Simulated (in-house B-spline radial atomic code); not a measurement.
# RPA and G0W0 on BLYP: Ac6+

Configuration [Xe] 4f14 5d10 6s2 6p3, highest spin, mean-field start BLYP. Computed with a B-spline radial code for spherical atoms: all electrons, scalar-relativistic (spin-free one-electron X2C), finite nucleus, each spin shell either full or empty, empty states to l = 9 with an (l + 1/2)⁻⁴ tail; G0W0 by contour deformation at full frequency.

Without the two-electron picture change, the correlation of inner shells comes somewhat too large for so heavy an element.

Spin-orbit coupling, left out, splits p levels strongly here.

Command:
```bash
python run_gw.py task.json out
```
Settings (radii: box in bohr, nucleus in fm):
```
Z                        89
electrons                83
configuration            [Xe] 4f14 5d10 6s2 6p3
hamiltonian              x2c
method                   b88,lyp
lmax                     9
rms_radius               5.66974
spin_polarised           True
box_radius               9.29
intervals                66
```

Run time, properties included: 16 s on 1 thread of Arm Neoverse N1, on a shared host.

Energies (hartree):

| term | value |
| --- | --- |
| mean-field total | -25705.71154 |
| Hartree-Fock functional on these orbitals | -25697.31757 |
| direct second order | -8.5889 |
| second-order exchange | 2.1229 |
| SOSEX correction | 2.0125 |

(1) What is the RPA correlation energy, and what remains with SOSEX?

Quasi-particle levels (eV):

```csv
level,occupied,mean field,Σx - vxc,Σc,QP weight,G0W0
6p up,yes,-77.47,-6.20,?,?,?
6s down,yes,-97.86,-3.48,-3.02,0.960,-104.35
5d down,yes,-141.96,-12.30,0.82,0.870,-153.43
6p down,no,-74.89,8.04,-2.93,0.947,-69.78
```

G0W0 = mean field + (Σx - vxc) + Σc, with Σc (partial-wave tail included) taken at the quasi-particle energy. Only the outer levels were computed. Levels of low weight are left out.

(2) Where does G0W0 put 6p up?

Results:

(1) RPA gives -7.6278 hartree (-2.5 eV per electron); RPA + SOSEX gives -5.6154, and the second-order doubles -6.466 hartree (no singles). SOSEX takes back 26 % of the RPA value.

(2) At -84.46 eV, with Σc = -0.79 eV and a quasi-particle weight of 0.946. The tabulated removal energy is 79 ± 2 eV (NIST, tabulated theory); the calculation leaves out spin-orbit coupling, Breit and QED terms, and what these don't explain is the method's own error.
